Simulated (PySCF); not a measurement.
**Hs⁸⁹⁺: ionisation energy**

Hs⁸⁹⁺ [Ar] 3d1 (2D) → Hs⁹⁰⁺ [Ar] (1S), as a difference of total energies. All numbers are calculated (PySCF 2.14, the non-relativistic Hamiltonian (point nucleus), in an even-tempered Gaussian basis (16 s from 36 bohr⁻², ratio 2.5; 10 p from 46 bohr⁻², ratio 2.5; 7 d from 46 bohr⁻², ratio 2.5; 4 f from 160 bohr⁻², ratio 2.7; 3 g from 240 bohr⁻², ratio 2.7)). Correlated levels: outer shells: [Ne] frozen; virtual orbitals above 40 to 60 times the deepest correlated orbital energy dropped. The calculations carry no spin-orbit coupling.

```csv
method,ionisation energy (eV)
UHF,13128.7
LDA,13128.1
PBE,13131.1
PBE0,13130.9
r2SCAN,13132.9
BLYP,13132.3
BP86,13132.3
MP2 (outer shells),13126.3
SCS-MP2 (outer shells),13126.4
```

Task: How much does correlation contribute at MP2 (outer shells)?

Result: 13126.3 − (13128.7) = -2.4 eV, measured against UHF.

A first-order spin-orbit estimate (lowest level to lowest level, LS coupling) adds 224.3 eV.

All relativistic terms are absent from these numbers, so their closeness to the reference says little about the methods.

First order in ζ underestimates the shift of j = l − 1/2 levels at high Z.

For comparison: 13600 ± 300 eV (theoretical estimate listed by NIST; NIST Atomic Spectra Database, ionization energies).
